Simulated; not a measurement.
Results of a calculation; reference values are marked as such.
All-electron atom: Db in [Rn] 5f14 6d3 7s1.75 7p0.25 (fractional occupations, a model configuration). Level of theory: Dirac Kohn-Sham, AM05, spin-unpolarised, spherical densities, finite nucleus; open shells fill j = l - 1/2 first; Fermi nuclear charge, rms radius 5.96 fm (estimated from 0.836 A^(1/3) + 0.57 fm) (a radial shooting solver on a logarithmic mesh with Libxc functionals).

Spin-orbit splittings of the eigenvalues, e(l+1/2) - e(l-1/2), with zeta = 2 splitting/(2l+1) and mean radii in bohr:

| shell | occ. | splitting (eV) | zeta (eV) | <r> j=l-1/2 | <r> j=l+1/2 |
|---|---|---|---|---|---|
| 2p | 6 | 7562 | 5042 | 0.03594 | 0.04811 |
| 3p | 6 | 1801 | 1201 | 0.1112 | 0.1329 |
| 3d | 10 | 331.8 | 132.7 | 0.1136 | 0.1197 |
| 4p | 6 | 499.7 | 333.2 | 0.2532 | 0.2939 |
| 4d | 10 | 85.87 | 34.35 | 0.2863 | 0.2975 |
| 4f | 14 | 24.53 | 7.009 | 0.2782 | 0.2835 |
| 5p | 6 | 135.7 | 90.49 | 0.5281 | 0.6119 |
| 5d | 10 | 19.77 | 7.908 | 0.6597 | 0.6873 |
| 5f | 14 | 3.336 | 0.9530 | 0.8898 | 0.9170 |
| 6p | 6 | 22.65 | 15.10 | 1.221 | 1.494 |
| 6d | 3 | 1.102 | 0.4410 | 2.436 | 2.722 |
| 7p | 0.25 | 1.148 | 0.7651 | 4.274 | 5.795 |

The run behind this took 0.33 s of wall time on one thread (processor not recorded).
